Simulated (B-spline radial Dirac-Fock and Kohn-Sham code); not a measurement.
# Lv 6p1/2: cross section and angular parameters

System: neutral livermorium, configuration [Rn] 5f14 6d10 7s2 7p4 (predicted ground configuration); threshold 154.0 eV (orbital energy of the model). These are calculated numbers from an atomic code on a B-spline grid; the model is Dirac-Hartree-Slater photoionisation with a Latter tail; cross sections with all multipoles, angular parameters from the dipole term and its interference with E2.

The run's input, task.json:

```json
{"items": [{
  "Z": 116,
  "q": 0,
  "cfg": [[1, 0, 2], [2, 0, 2], [2, 1, 6], [3, 0, 2], [3, 1, 6], [3, 2, 10], [4, 0, 2], [4, 1, 6], [4, 2, 10], [4, 3, 14], [5, 0, 2], [5, 1, 6], [5, 2, 10], [5, 3, 14], [6, 0, 2], [6, 1, 6], [6, 2, 10], [7, 0, 2], [7, 1, 4]],
  "A": 293,
  "rrms": 6.1226,
  "do": "xps",
  "hv": [51.4, 57.5, 58.9, 60, 85.3, 86.2, 105.0, 114.0, 153.0, 179.0, 193.0, 200, 300, 459.0, 485.0, 600, 1253.6, 1450.0, 1510.0, 1830.0, 4910.0, 5280.0, 5414.7, 6440.0, 8047.8, 8240.0, 9251.7, 13100.0, 13600.0]
}]}
```

Run with: `python xray2_run.py task.json out`

For linearly polarised light dσ/dΩ = σ/(4π) [1 + β P₂(cos θ) + (δ + γ cos²θ) sin θ cos φ], with θ from the polarisation vector and φ the angle between the beam and the projection of the electron momentum on the plane normal to the polarisation.

| hν (eV) | σ (kb) | β | γ | δ |
| --- | --- | --- | --- | --- |
| 179 | 802 | 1.906 | 0.057 | 0.001 |
| 193 | 652 | 1.907 | 0.201 | 0.000 |
| 200 | 592 | 1.896 | 0.244 | 0.000 |
| 300 | 182 | 1.639 | 0.392 | 0.007 |
| 459 | 52.1 | 1.220 | 0.288 | 0.027 |
| 485 | 44.3 | 1.154 | 0.265 | 0.029 |
| 600 | 23.6 | 0.872 | 0.169 | 0.040 |
| 1253.6 | 3.26 | 0.007 | 0.423 | 0.010 |
| 1450 | 2.40 | 0.014 | 0.680 | -0.014 |
| 1510 | 2.22 | 0.033 | 0.757 | -0.021 |
| 1830 | 1.60 | 0.213 | 1.109 | -0.055 |
| 4910 | ? | ? | ? | ? |
| 5280 | 0.469 | 1.502 | 0.815 | -0.074 |
| 5414.7 | 0.456 | 1.516 | 0.781 | -0.073 |
| 6440 | 0.372 | 1.598 | 0.552 | -0.064 |
| 8047.8 | 0.282 | 1.666 | 0.303 | -0.053 |
| 8240 | 0.274 | 1.671 | 0.281 | -0.052 |
| 9251.7 | 0.234 | 1.691 | 0.185 | -0.048 |
| 13100 | 0.141 | 1.713 | 0.057 | -0.037 |
| 13600 | 0.133 | 1.713 | 0.059 | -0.036 |

Q: Give the values at 4910 eV.

A: σ = 0.509 kb, β = 1.456, γ = 0.915, δ = -0.078.
